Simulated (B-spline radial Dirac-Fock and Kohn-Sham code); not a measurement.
**Conversion-electron coefficients: Th, 935 keV**

Z = 90 (thorium), transition energy 935 keV. Model: a Dirac-Hartree-Slater potential of the neutral atom with a Latter tail (no hole, which puts coefficients of high multipoles low close above an edge), finite nucleus with surface currents. Program: a radial atomic solver. Subshells that would emit electrons below 1 keV are left out.

Input of the calculation (task.json; shells as n, l, electrons):

```json
{"items": [{
  "Z": 90,
  "q": 0,
  "cfg": [[1, 0, 2], [2, 0, 2], [2, 1, 6], [3, 0, 2], [3, 1, 6], [3, 2, 10], [4, 0, 2], [4, 1, 6], [4, 2, 10], [4, 3, 14], [5, 0, 2], [5, 1, 6], [5, 2, 10], [6, 0, 2], [6, 1, 6], [6, 2, 2], [7, 0, 2]],
  "A": 232,
  "rrms": 5.7848,
  "do": "conversion",
  "gamma": [935.0],
  "edges": {"K": 109651.0, "L1": 20472.0, "L2": 19693.0, "L3": 16300.0, "M1": 5182.0, "M2": 4830.0, "M3": 4046.0, "M4": 3491.0, "M5": 3332.0, "N1": 1330.0, "N2": 1168.0, "N3": 966.4, "N4": 712.1, "N5": 675.2, "N6": 342.4, "N7": 333.1, "O1": 290.0, "O2": 229.0, "O3": 182.0, "O4": 92.5, "O5": 85.4}
}]}
```

Launch: `python xray2_run.py task.json out`

```tsv
subshell	electron energy (keV)	E5	M1	M2	M3	M5
K	825.35	0.0716	0.0321	0.0737	0.131	0.384
L1	914.53	0.0201	0.00529	0.0136	0.0276	0.107
L2	915.31	0.0315	0.000608	0.00202	0.00552	0.0334
L3	918.70	0.00351	2.69e-05	0.000206	0.00153	0.0266
M1	929.82	0.00524	0.00125	0.00327	0.00680	0.0277
M2	930.17	0.00881	0.000162	0.000547	0.00151	0.00939
M3	930.95	0.00103	7.44e-06	5.88e-05	0.000448	0.00811
M4	931.51	8.34e-05	7.69e-08	8.22e-07	7.35e-06	0.000195
M5	931.67	1.57e-05	8.78e-08	1.79e-07	7.35e-07	6.22e-05
total		0.147	0.0400	0.0947	0.178	0.613
```

Question: For a pure M2 transition, what fraction of decays emits a photon?

Answer: 1/(1 + α) = 0.913 with the total α = 0.0947; the total includes the outer subshells that are not listed.
